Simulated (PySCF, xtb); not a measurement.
C₂H₆BNO₂, SMILES C=COB(N)O.

GFN2-xTB run with xtb at its own geometry gives an orbital gap of 5.02 eV and a dipole moment of 3.31 D.

Coordinates come from a PBE-D3(BJ)/def2-SVP optimisation. The structure was generated by enumeration, and PubChem lists no compound with its InChIKey, so it may never have been made. One conformer was computed; it need not be the lowest.

Q: What does PBE/def2-TZVP (PySCF) give? (Estimate from the structure and the level; the computed values follow.)

A: gap 4.98 eV (levels -5.65 and -0.67 eV), dipole 3.02 D.
